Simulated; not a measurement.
Reactions of C2H10O4Si2 (`C[SiH](O)O[Si](C)(O)O`).

Isolated molecules relaxed with PBE0-D4/def2-TZVP; ΔE leaves out vibrations. CBS: MP2 limit from def2 TZ/QZ plus the TZ coupled-cluster correction, frozen cores. DFT in def2-TZVPP. B3LYP here is the variant with VWN-RPA as its local correlation; programs differ in this. def2 core potentials past Kr. For I, Se outer-core shells are correlated without core-valence functions, which leaves a few kJ/mol of doubt a bond. Scalar relativity is left out up to krypton. One conformer a species, not always the lowest.

| reaction | CCSD(T)/CBS(def2) (kJ/mol) |
| --- | --- |
| `C[SiH](O)O[Si](C)(O)O` + `C=C[SiH](O)O` → `C=C[Si@@H](O)O[Si@@H](C)O` + `C[Si](O)(O)O` | ? |
| `C[SiH](O)O[Si](C)(O)O` + HI → `C[SiH](O)I` + `C[Si](O)(O)O` | 32 |
| `C[SiH](O)O[Si](C)(O)O` + `O=C(O)O` → `COC(=O)O` + `C[SiH](O)O[SiH](O)O` | 87 |
| `C[SiH](O)O[Si](C)(O)O` + `O[SiH2][SeH]` → `C[Se][SiH2]O` + `C[SiH](O)O[SiH](O)O` | 54 |

Fill in the missing values. (An estimate is asked.)

Computed: `C[SiH](O)O[Si](C)(O)O` + `C=C[SiH](O)O` → `C=C[Si@@H](O)O[Si@@H](C)O` + `C[Si](O)(O)O`: -2.2 kJ/mol.

Largest T1 diagnostic: 0.014, for `O=C(O)O`.

Wall times of runs on species here: PBE0-D4/def2-TZVP vibrational analysis (6 runs), 3.6 s to 2.1 min each. They ran on 2 to 4 threads of various AMD EPYC and Arm Neoverse processors (where recorded). Some shared hosts; development build.
